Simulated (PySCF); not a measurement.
HAlF2S, singlet, at a GFN2-xTB geometry (such geometries of metal compounds can be far from the true shape); PBE0/6-31G, IEF-PCM(water) in PySCF.

The PySCF input:
```python
from pyscf import gto, scf, dft, solvent

mol = gto.Mole()
mol.atom = '''
    Al   -0.325921    0.268922   -0.159551
    F    -1.821910   -0.093130   -0.731700
    F     0.111525    1.857530   -0.141037
    S     1.102871   -1.196355    0.568634
    H     1.984510   -0.233909    0.830653
'''
mol.basis = '6-31g'
mol.charge = 0
mol.spin = 0
mol.verbose = 4
mol.build()

mf = dft.RKS(mol)
mf.xc = 'pbe0'
mf = mf.PCM()
mf.with_solvent.method = 'IEF-PCM'
mf.with_solvent.eps = 78.3553
mf.kernel()
```

What does PySCF print? Leave out banner, timings and long lists.


```
PySCF version 2.14.0

[INPUT] verbose = 4
[INPUT] num. atoms = 5
[INPUT] num. electrons = 48
[INPUT] charge = 0
[INPUT] spin (= nelec alpha-beta = 2S) = 0
[INPUT] symmetry False subgroup None
[INPUT] Mole.unit = angstrom
[INPUT] Symbol           X                Y                Z      unit          X                Y                Z       unit  Magmom
[INPUT]  1 Al    -0.325921000000   0.268922000000  -0.159551000000 AA   -0.615901428244   0.508188928870  -0.301507692900 Bohr   0.0
[INPUT]  2 F     -1.821910000000  -0.093130000000  -0.731700000000 AA   -3.442910923606  -0.175990193981  -1.382712605344 Bohr   0.0
[INPUT]  3 F      0.111525000000   1.857530000000  -0.141037000000 AA    0.210751706042   3.510222968163  -0.266521303430 Bohr   0.0
[INPUT]  4 S      1.102871000000  -1.196355000000   0.568634000000 AA    2.084124140725  -2.260783297754   1.074562525116 Bohr   0.0
[INPUT]  5 H      1.984510000000  -0.233909000000   0.830653000000 AA    3.750180391461  -0.442023948071   1.569706674548 Bohr   0.0

nuclear repulsion = 198.689808410918
number of shells = 26
number of NR pGTOs = 140
number of NR cGTOs = 46
basis = 6-31g
ecp = {}

******** <class 'pyscf.solvent._attach_solvent.PCMRKS'> ********
method = PCMRKS
initial guess = minao
damping factor = 0
level_shift factor = 0
DIIS = <class 'pyscf.scf.diis.CDIIS'>
diis_start_cycle = 1
diis_space = 8
diis_damp = 0
SCF conv_tol = 1e-09
SCF conv_tol_grad = None
SCF max_cycles = 50
direct_scf = True
direct_scf_tol = 1e-13
XC library pyscf.dft.libxc version 7.1.2
    S. Lehtola, C. Steigemann, M. J. T. Oliveira, and M. A. L. Marques,  SoftwareX 7, 1–5 (2018)
XC functionals = pbe0
    C. Adamo and V. Barone,  J. Chem. Phys. 110, 6158 (1999)
    M. Ernzerhof and G. E. Scuseria,  J. Chem. Phys. 110, 5029 (1999)
radial grids:
    Treutler-Ahlrichs [JCP 102, 346 (1995); DOI:10.1063/1.469408] (M4) radial grids

becke partition: Becke, JCP 88, 2547 (1988); DOI:10.1063/1.454033
pruning grids: <function nwchem_prune>
grids dens level: 3
symmetrized grids: False
atomic radii adjust function: <function treutler_atomic_radii_adjust>
small_rho_cutoff = 0
******** <class 'pyscf.solvent.pcm.PCM'> (In testing) ********

WARN: PCM is an experimental feature. It is still in testing.
Features and APIs may be changed in the future.

lebedev_order = 29 (302 grids per sphere)
eps = 78.3553
frozen = False
Set gradient conv threshold to 3.16228e-05
Initial guess from minao.
tot grids = 76392
PCM E_diel = -0.000684587061099093
Solvent Energy = -0.000684587061099093
init E= -840.690263191272
  HOMO = -0.306838812240798  LUMO = -0.0729347115218613  gap/eV = 6.36485
PCM E_diel = -0.035322893328697
Solvent Energy = -0.035322893328697
cycle= 1 E= -840.394893710623  delta_E= 0.295  |g|= 0.853  |ddm|= 2.09
  HOMO = -0.263246667335999  LUMO = -0.0138230441874434  gap/eV = 6.78716
PCM E_diel = -0.0100060289922515
Solvent Energy = -0.0100060289922515
cycle= 2 E= -840.251482034582  delta_E= 0.143  |g|=  1.3  |ddm|= 1.71
  HOMO = -0.286641217662428  LUMO = -0.0361063235520129  gap/eV = 6.81740
PCM E_diel = -0.020972484020365
Solvent Energy = -0.020972484020365
cycle= 3 E= -840.528725229036  delta_E= -0.277  |g|= 0.0614  |ddm|= 0.971
  HOMO = -0.301828039210742  LUMO = -0.0360807180331422  gap/eV = 7.23135
PCM E_diel = -0.0220725628377346
Solvent Energy = -0.0220725628377346
cycle= 4 E= -840.529842446202  delta_E= -0.00112  |g|= 0.0225  |ddm|= 0.125
  HOMO = -0.296239551793052  LUMO = -0.0342230731862125  gap/eV = 7.12983
PCM E_diel = -0.0217988954304122
Solvent Energy = -0.0217988954304122
cycle= 5 E= -840.530016830101  delta_E= -0.000174  |g|= 0.000844  |ddm|= 0.035
  HOMO = -0.296333239160362  LUMO = -0.0342779999203009  gap/eV = 7.13089
PCM E_diel = -0.021793870158534
Solvent Energy = -0.021793870158534
cycle= 6 E= -840.530017015595  delta_E= -1.85e-07  |g|= 0.000152  |ddm|= 0.00132
  HOMO = -0.296313713936538  LUMO = -0.0342703082494309  gap/eV = 7.13056
PCM E_diel = -0.02179706594064
Solvent Energy = -0.02179706594064
cycle= 7 E= -840.530017021792  delta_E= -6.2e-09  |g|= 3.33e-05  |ddm|= 0.000237
  HOMO = -0.296314277607194  LUMO = -0.0342699677684779  gap/eV = 7.13059
PCM E_diel = -0.0217970952553713
Solvent Energy = -0.0217970952553713
cycle= 8 E= -840.530017021925  delta_E= -1.33e-10  |g|= 2.05e-05  |ddm|= 3.64e-05
  HOMO = -0.296315002897402  LUMO = -0.034270068258381  gap/eV = 7.13061
PCM E_diel = -0.0217971101902006
Solvent Energy = -0.0217971101902006
Extra cycle  E= -840.530017021848  delta_E= 7.71e-11  |g|= 3.05e-05  |ddm|= 3.39e-05
converged SCF energy = -840.530017021848
```
